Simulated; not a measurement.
Results of a calculation; reference values are marked as such.
Q: Spin polarisation of the 4f13 shell in Yb3+. Start: [Xe] 4f(up 6.5, down 6.5); electrons of 4f are moved from spin down to spin up, other shells keep equal spins. Level of theory: scalar-relativistic Kohn-Sham, PBE, spin-polarised, spherical densities, point nucleus (a radial shooting solver on a logarithmic mesh with Libxc functionals). Estimate the energy gained and the exchange splitting at a moment of 1 Bohr magnetons.

A: At moment 1 the spin-polarisation energy is -0.206 eV and the 4f exchange splitting 0.823 eV, that is 0.823 eV per Bohr magneton; E = -I m^2/4 would give I = 0.823 eV.

Of two timed runs behind this, the shorter took 0.26 s of wall time and the longer 0.28 s, on one thread (processor not recorded).
